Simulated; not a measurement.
Gas-phase electronic energies from the program, PBE0-D4/def2-TZVP geometries. CCSD(T)/CBS adds triple-zeta CCSD(T) − MP2 to the extrapolated MP2 energy (def2 sets, frozen cores). For As outer-core shells are correlated without core-valence functions, which leaves a few kJ/mol of doubt a bond. Scalar relativity is left out up to krypton. Each species was taken in one conformer, which may not be the lowest.

Reaction (redistribution): `C[SiH2]B(C)C` + `[SiH3]C[AsH2]` → `C[SiH2]C[AsH2]` + `CB(C)[SiH3]`

```
         species  MP2/def2-QZVPP energy (Eh)
  `C[SiH2]B(C)C`                  -434.52054
 `[SiH3]C[AsH2]`                 -2566.03718
`C[SiH2]C[AsH2]`                 -2605.28819
   `CB(C)[SiH3]`                  -395.27056
```

(1) Work out ΔE.

Largest T1 diagnostic among the species: 0.011.

## Answers

(1) ΔE = (-2605.28819) + (-395.27056) − (-434.52054) − (-2566.03718) = -0.00103 Eh = -2.7 kJ/mol. CCSD(T)/CBS gives -2.6 kJ/mol.

Wall-clock times of runs on species here: PBE0-D4/def2-TZVP vibrational analysis (2 runs), 1.8 to 3.5 min each. They ran on 2 to 4 threads of Arm Neoverse V1 or Arm Neoverse V2. Shared hosts; development build.
